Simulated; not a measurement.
Born–Oppenheimer molecular dynamics of C$_{3}$H$_{8}$BNO (14 atoms, charge 0, multiplicity 1). It starts from a relaxed structure.

Theory: UKS PBE-D4/6-31G.

```json
{
 "ensemble": "NVE (velocity Verlet)",
 "time step": "0.5 fs",
 "steps asked": "400",
 "starting velocities drawn for": "100 K",
 "masses": "H 3.016 u",
 "seed": "244250"
}
```

Frames 10 fs apart, positions in Å, forces in eV/Å.

Velocities at 15 fs (Å/ps):

```
B -1.46 -0.49 -0.29
N 1.17 -2.10 0.46
C 0.45 0.73 -1.86
O -0.84 2.91 0.99
C 0.18 0.15 -0.46
C -2.27 -0.61 0.79
H 1.10 0.10 -2.63
H -0.88 2.38 0.77
H 0.64 1.83 7.04
H -0.31 -5.94 2.62
H 1.43 2.30 -5.12
H 5.91 -3.75 -0.49
H 0.79 -2.39 2.12
H 2.11 0.44 -4.60
```

```xyz
14
Properties=species:S:1:pos:R:3:forces:R:3 time_fs=15 energy_less_start_eV=0.099 T=37
B -2.194 1.670 0.042 -0.18 -0.77 -0.48
N -1.670 0.413 -0.358 0.15 0.37 -0.05
C -0.432 -0.131 0.140 0.05 1.09 -0.81
O 0.610 -0.037 -0.928 -0.14 0.09 0.29
C 1.831 -0.656 -0.630 -0.34 0.34 0.16
C 2.200 -1.240 0.530 -0.29 0.08 0.27
H -1.650 2.280 0.904 0.16 0.20 0.20
H -3.204 2.002 -0.508 -0.14 0.25 0.03
H -2.110 -0.112 -1.124 0.16 0.06 0.21
H -0.488 -1.161 0.368 -0.34 -1.71 0.50
H -0.156 0.438 1.030 0.34 0.20 0.18
H 2.469 -0.538 -1.500 0.28 -0.12 -0.12
H 3.210 -1.631 0.647 0.01 -0.09 -0.06
H 1.538 -1.307 1.411 0.29 0.01 -0.33
14
Properties=species:S:1:pos:R:3:forces:R:3 time_fs=25 energy_less_start_eV=0.078 T=50
B -2.210 1.643 0.028 0.03 0.75 0.37
N -1.657 0.416 -0.348 -0.37 -0.48 -0.82
C -0.423 -0.135 0.119 0.19 -0.69 1.18
O 0.605 -0.010 -0.917 0.42 -0.40 -0.35
C 1.828 -0.644 -0.632 0.06 0.06 0.13
C 2.188 -1.243 0.525 -0.36 0.19 0.09
H -1.632 2.294 0.887 -0.19 -0.20 -0.25
H -3.225 2.047 -0.494 0.13 -0.18 0.08
H -2.116 -0.134 -1.090 0.21 0.13 0.23
H -0.519 -1.246 0.413 0.10 1.19 -0.34
H -0.102 0.471 1.001 -0.09 -0.41 -0.16
H 2.517 -0.586 -1.485 -0.32 0.14 0.03
H 3.185 -1.655 0.650 0.15 -0.11 -0.14
H 1.536 -1.306 1.401 0.05 0.02 -0.06
14
Properties=species:S:1:pos:R:3:forces:R:3 time_fs=35 energy_less_start_eV=0.077 T=50
B -2.220 1.649 0.028 0.30 -0.48 -0.37
N -1.653 0.409 -0.365 0.31 0.51 0.74
C -0.408 -0.147 0.144 -0.56 0.93 -0.96
O 0.619 -0.004 -0.920 -0.26 -0.32 -0.02
C 1.824 -0.625 -0.623 0.24 -0.19 -0.12
C 2.167 -1.237 0.525 0.73 -0.22 -0.16
H -1.639 2.283 0.840 0.25 0.27 0.41
H -3.231 2.055 -0.464 -0.19 -0.13 -0.12
H -2.102 -0.168 -1.059 -0.23 -0.31 -0.46
H -0.539 -1.191 0.414 0.15 -0.67 0.04
H -0.053 0.431 0.986 -0.04 0.32 0.69
H 2.501 -0.595 -1.480 -0.09 0.17 -0.06
H 3.164 -1.698 0.611 -0.32 0.15 -0.04
H 1.533 -1.302 1.393 -0.29 -0.04 0.43
14
Properties=species:S:1:pos:R:3:forces:R:3 time_fs=45 energy_less_start_eV=0.076 T=51
B -2.209 1.643 0.014 -0.04 0.42 0.27
N -1.647 0.410 -0.365 -0.12 -0.07 -0.05
C -0.414 -0.114 0.141 0.55 -0.61 0.57
O 0.620 -0.015 -0.925 -0.42 0.24 0.26
C 1.831 -0.620 -0.620 -0.35 -0.12 0.04
C 2.165 -1.238 0.530 -0.45 0.03 0.31
H -1.613 2.307 0.857 -0.23 -0.26 -0.35
H -3.264 2.014 -0.456 0.23 -0.14 0.04
H -2.091 -0.206 -1.062 0.10 0.34 0.18
H -0.511 -1.205 0.399 0.04 0.45 -0.13
H -0.053 0.420 1.067 -0.42 -0.11 -0.74
H 2.466 -0.557 -1.500 0.28 -0.05 -0.05
H 3.126 -1.730 0.568 0.38 -0.13 0.23
H 1.510 -1.302 1.426 0.45 0.02 -0.56
14
Properties=species:S:1:pos:R:3:forces:R:3 time_fs=55 energy_less_start_eV=0.066 T=58
B -2.198 1.652 0.011 -0.22 -0.40 -0.12
N -1.641 0.417 -0.355 -0.14 -0.33 -0.31
C -0.402 -0.108 0.144 -0.46 -0.86 -0.41
O 0.601 -0.014 -0.918 0.47 0.32 0.06
C 1.823 -0.625 -0.621 0.07 -0.01 -0.21
C 2.166 -1.245 0.532 0.41 -0.05 -0.70
H -1.621 2.295 0.820 0.20 0.35 0.30
H -3.257 1.944 -0.451 -0.17 0.21 -0.13
H -2.081 -0.189 -1.061 0.05 0.28 0.17
H -0.476 -1.194 0.369 -0.17 0.11 0.20
H -0.131 0.434 1.042 0.43 0.38 0.40
H 2.480 -0.531 -1.502 -0.16 -0.14 0.33
H 3.129 -1.761 0.585 0.00 0.17 0.05
H 1.536 -1.306 1.403 -0.30 -0.03 0.37
14
Properties=species:S:1:pos:R:3:forces:R:3 time_fs=65 energy_less_start_eV=0.065 T=58
B -2.202 1.644 0.010 -0.05 0.31 0.27
N -1.637 0.412 -0.354 0.03 0.25 0.29
C -0.409 -0.133 0.143 -0.04 0.89 0.48
O 0.604 0.004 -0.906 0.30 -0.14 -0.07
C 1.812 -0.631 -0.627 0.18 -0.01 0.21
C 2.177 -1.256 0.509 0.00 -0.27 0.53
H -1.609 2.341 0.820 -0.26 -0.21 -0.24
H -3.276 1.923 -0.474 0.20 0.12 0.06
H -2.090 -0.137 -1.063 -0.32 -0.53 -0.54
H -0.491 -1.197 0.401 -0.05 -0.19 0.15
H -0.125 0.490 1.030 0.07 -0.53 -0.30
H 2.488 -0.539 -1.464 0.14 0.04 -0.47
H 3.153 -1.752 0.618 -0.23 0.27 -0.25
H 1.538 -1.313 1.399 0.03 -0.01 -0.13
14
Properties=species:S:1:pos:R:3:forces:R:3 time_fs=75 energy_less_start_eV=0.063 T=59
B -2.214 1.648 0.020 -0.07 -0.29 -0.45
N -1.650 0.408 -0.358 -0.42 0.14 -0.16
C -0.424 -0.125 0.156 0.33 -0.54 -0.04
O 0.624 0.014 -0.898 -0.27 -0.44 0.02
C 1.825 -0.639 -0.629 0.24 0.07 -0.09
C 2.180 -1.275 0.508 -0.63 0.40 0.02
H -1.645 2.357 0.789 0.13 0.06 0.28
H -3.258 1.947 -0.489 -0.09 0.10 -0.01
H -2.113 -0.145 -1.101 0.36 0.13 0.47
H -0.520 -1.212 0.466 0.14 0.70 -0.40
H -0.073 0.465 1.012 -0.21 0.07 0.24
H 2.494 -0.545 -1.497 -0.18 -0.02 0.19
H 3.165 -1.696 0.592 0.50 -0.31 0.04
H 1.531 -1.329 1.390 0.15 -0.07 -0.11
14
Properties=species:S:1:pos:R:3:forces:R:3 time_fs=85 energy_less_start_eV=0.063 T=59
B -2.230 1.644 0.005 -0.11 0.62 0.07
N -1.670 0.415 -0.356 0.76 -0.48 0.06
C -0.416 -0.117 0.162 0.01 0.82 -0.35
O 0.629 0.000 -0.889 -0.38 -0.11 -0.10
C 1.843 -0.640 -0.630 -0.58 0.12 0.10
C 2.176 -1.280 0.507 1.16 -0.09 -0.35
H -1.668 2.360 0.809 -0.05 -0.27 -0.07
H -3.259 2.000 -0.507 -0.03 -0.08 -0.02
H -2.087 -0.173 -1.086 0.02 0.12 0.14
H -0.520 -1.155 0.450 -0.04 -0.88 0.02
H -0.082 0.448 1.045 -0.15 0.23 0.04
H 2.478 -0.551 -1.514 0.11 0.01 0.10
H 3.209 -1.679 0.567 -0.59 0.00 0.13
H 1.542 -1.363 1.379 -0.12 -0.04 0.24
14
Properties=species:S:1:pos:R:3:forces:R:3 time_fs=95 energy_less_start_eV=0.076 T=51
B -2.248 1.668 -0.013 0.36 -0.66 -0.07
N -1.653 0.413 -0.347 -0.20 1.04 0.15
C -0.408 -0.093 0.158 -0.25 -0.94 1.05
O 0.614 -0.018 -0.887 0.00 0.40 -0.21
C 1.830 -0.634 -0.625 0.13 -0.17 0.09
C 2.210 -1.280 0.495 -0.56 0.08 0.42
H -1.692 2.311 0.832 0.04 0.16 0.07
H -3.274 2.032 -0.532 0.09 -0.16 -0.01
H -2.064 -0.184 -1.049 -0.30 -0.25 -0.47
H -0.515 -1.198 0.405 0.10 0.81 0.07
H -0.135 0.486 1.085 0.09 -0.38 -0.68
H 2.479 -0.551 -1.496 0.02 0.12 -0.10
H 3.201 -1.704 0.576 0.32 -0.15 -0.10
H 1.564 -1.403 1.377 0.17 0.10 -0.21
14
Properties=species:S:1:pos:R:3:forces:R:3 time_fs=105 energy_less_start_eV=0.080 T=49
B -2.243 1.661 -0.028 -0.02 0.39 0.47
N -1.649 0.440 -0.348 -0.17 -1.14 -0.62
C -0.422 -0.107 0.187 -0.30 0.56 -1.30
O 0.599 -0.018 -0.892 0.29 -0.01 0.29
C 1.823 -0.638 -0.618 0.33 0.05 -0.24
C 2.232 -1.280 0.499 -0.34 -0.02 -0.11
H -1.714 2.291 0.858 -0.05 0.13 -0.12
H -3.263 2.018 -0.563 0.10 -0.09 -0.02
H -2.074 -0.185 -1.055 0.18 0.42 0.21
H -0.503 -1.157 0.411 -0.25 -0.88 0.48
H -0.136 0.482 1.036 0.45 0.40 0.82
H 2.481 -0.520 -1.490 -0.16 0.00 0.09
H 3.217 -1.746 0.558 0.03 0.12 -0.15
H 1.597 -1.421 1.370 -0.10 0.05 0.20
14
Properties=species:S:1:pos:R:3:forces:R:3 time_fs=115 energy_less_start_eV=0.085 T=46
B -2.233 1.666 -0.013 -0.06 -0.27 -0.16
N -1.652 0.430 -0.366 -0.13 0.20 0.28
C -0.443 -0.109 0.176 1.01 -0.26 1.10
O 0.598 -0.017 -0.885 0.09 -0.35 0.23
C 1.831 -0.637 -0.618 -0.47 0.21 0.22
C 2.229 -1.282 0.501 0.43 -0.24 -0.33
H -1.741 2.318 0.862 0.10 0.10 0.05
H -3.231 1.981 -0.599 -0.10 0.12 0.02
H -2.085 -0.145 -1.091 0.08 -0.03 -0.06
H -0.542 -1.196 0.509 0.06 0.85 -0.42
H -0.062 0.502 1.068 -0.68 -0.56 -0.88
H 2.464 -0.487 -1.488 0.19 -0.09 -0.15
H 3.234 -1.751 0.498 -0.49 0.30 0.11
H 1.617 -1.421 1.393 -0.02 0.02 0.00
14
Properties=species:S:1:pos:R:3:forces:R:3 time_fs=125 energy_less_start_eV=0.112 T=28
B -2.230 1.660 -0.005 -0.10 0.00 -0.23
N -1.656 0.422 -0.368 0.57 0.55 0.72
C -0.421 -0.118 0.189 -0.89 0.26 -1.37
O 0.601 -0.034 -0.864 -0.42 0.06 -0.16
C 1.820 -0.624 -0.614 0.41 -0.20 -0.18
C 2.227 -1.291 0.484 -0.71 0.34 0.18
H -1.751 2.360 0.864 -0.03 -0.27 -0.17
H -3.218 1.976 -0.625 0.00 0.10 0.16
H -2.063 -0.107 -1.131 0.00 -0.32 -0.19
H -0.573 -1.130 0.530 0.13 -1.03 0.00
H -0.107 0.473 1.012 0.31 0.95 1.18
H 2.468 -0.485 -1.492 -0.14 -0.08 0.17
H 3.208 -1.712 0.467 0.81 -0.34 0.13
H 1.642 -1.415 1.404 0.03 -0.01 -0.24
```

Of the whole run (200 fs, mean temperature of the second half 49 K): The conserved energy stayed within 0.041 meV per atom of its start (net change 0.028 meV per atom), so the integration is sound. Over the second half the temperature averaged 0.49 of the 100 K drawn at the start: a run that starts near a minimum puts about half its kinetic energy into the potential. A run of 0.2 ps of so small a system gives no equilibrium averages. Limits of this set-up: no polarisation functions.

Time of the run: 20 min on 2 threads of Arm Neoverse V1, with other jobs on the host, peak memory 0.16 GiB.
